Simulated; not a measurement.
A barrier at the coupled-cluster level

Start structure (CH5GaO2, closed shell), relaxed at PBE0-D4/def2-TZVP:

```xyz
9
angstrom
Ga -0.6877 -0.6498 0.8646
O 0.1291 0.6139 -0.0881
C 0.9105 0.3548 -1.2246
O -1.5965 -0.0006 2.2457
H -1.5347 0.9559 2.3087
H -0.6196 -2.1588 0.5318
H 0.4972 0.8820 -2.0916
H 1.9331 0.7152 -1.0670
H 0.9686 -0.7125 -1.4797
```

The step: CH₅GaO₂ ([CH3][O][GaH][OH]) → CH₄O ([CH3][OH]) + GaHO ([O][GaH]) (still joined by a long Ga–O bond); bonds formed: O2–H5; bonds broken: O4–H5; bonds weakened to dative contacts: Ga1–O2. Basis: def2-TZVPP and def2-QZVPP; cores frozen in the correlated methods. Filled d shells of the heavier atoms are correlated. The def2 sets are not built for correlating such inner shells, so the correlated values are less sure here. Extrapolation: Hartree–Fock as exp(−7.88 √X), correlation as X^−2.97. Energies below are by CCSD(T) at an estimated basis limit (MP2 extrapolated from triple and quadruple zeta, plus CCSD(T) − MP2 in triple zeta).

Task: What are the electronic barrier and the energy of the step, from the start structure to the end structure? (An estimate is asked for; the value comes from the calculation.)

Result: The calculation gives: Barrier 194.7 kJ/mol; step energy 184.5 kJ/mol (uphill); reverse barrier, their difference, 10.2 kJ/mol. Barrier and step energy count from the start structure, the reverse barrier from the end structure.

The saddle point: One imaginary mode of 583i cm⁻¹.
| pair | start (Å) | saddle (Å) | end (Å) |
| --- | --- | --- | --- |
| O2–H5 | 2.94 | 1.09 | 0.99 |
| Ga1–O2 | 1.78 | 2.05 | 2.16 |
| O4–H5 | 0.96 | 1.47 | 1.89 |

Zero-point energy (harmonic, PBE0-D4): ZPE is 163.1 kJ/mol at the start and 157.0 kJ/mol at the saddle, so the barrier goes from 194.7 to 188.5 kJ/mol.

First-order rate constant out of the start structure at 298 K by transition-state theory, with harmonic vibrational free energies alone and no tunnelling: ΔA‡ = 190.8 kJ/mol, so k = (kB T/h) exp(−ΔA‡/kB T) ≈ 10^-21 s⁻¹ (an order of magnitude at best: rotation, the number of equivalent paths and anharmonicity are left out).

No T1 diagnostic of these runs exceeds 0.021.

Labels in which every atom is bracketed show which atoms are joined, not bond orders.

For scale, one of the runs: CCSD(T)/def2-TZVPP, 211 basis functions (an equivalent command: `dft run in.yaml --threads 4`). The run took 29 s on 4 CPU threads (shared host), with 3.4 GiB of host memory at its peak.
